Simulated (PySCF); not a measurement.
H₁₀Si₄, triplet, at the geometry of the source list (a higher spin typed on purpose: for a closed-shell molecule this is an excited state) (in this run its highest filled SCF level lies above zero, so its values depend strongly on the basis, on diffuse functions most of all); CCSD/STO-3G run with PySCF.

This input is right and runs as meant.

The PySCF input:
```python
from pyscf import gto, scf, cc

mol = gto.M(
    atom='''
Si    2.09880000   -0.87300000    0.89290000
Si    1.09490000    1.11200000    0.25760000
Si   -0.71730000    0.79770000   -1.16240000
Si   -2.37460000   -0.52120000   -0.23230000
H     3.28050000   -0.73640000    1.74650000
H     1.15460000   -1.72180000    1.62540000
H     2.52530000   -1.64310000   -0.27930000
H     2.09350000    2.03230000   -0.31060000
H     0.63210000    1.83500000    1.45550000
H    -0.23430000    0.17600000   -2.40820000
H    -1.28150000    2.07290000   -1.63420000
H    -2.84200000    0.04230000    1.03770000
H    -3.56690000   -0.71180000   -1.06040000
H    -1.86320000   -1.86090000    0.07180000
''',
    basis='sto-3g',
    spin=2,
    verbose=3,
)

mf = scf.UHF(mol)
mf.kernel()

mycc = cc.CCSD(mf)
mycc.kernel()
print('E(CCSD) = %.10f' % mycc.e_tot)
```

It converges to -1148.17674 Eh.

Edit:
```diff
     basis='sto-3g',
-    spin=2,
+    spin=3,
 )
```

Q: What happens when this is run?

A: spin was given the multiplicity 2S+1, but PySCF reads 2S. The run stops with an error: `RuntimeError: Electron number 66 and spin 3 are not consistent`.

Edit:
```diff
 mycc = cc.CCSD(mf)
+mycc.max_cycle = 3
 mycc.kernel()
```

Q: What does the program do after this edit?

A: mycc.max_cycle is too small. The run doesn't converge: `UCCSD not converged`.

Edit:
```diff
 mf = scf.UHF(mol)
+mf.max_cycle = 2
 mf.kernel()
```

Q: What does the program do after this edit?

A: The correlated step ran on an unconverged SCF. The run doesn't converge: `SCF not converged.`.

Edit:
```diff
+H    -1.86320000   -1.86090000    0.07180000
 ''',
```

Q: What does the program do after this edit?

A: The line of atom 14 was pasted twice. The run stops with an error: `RuntimeError: Electron number 67 and spin 2 are not consistent`.
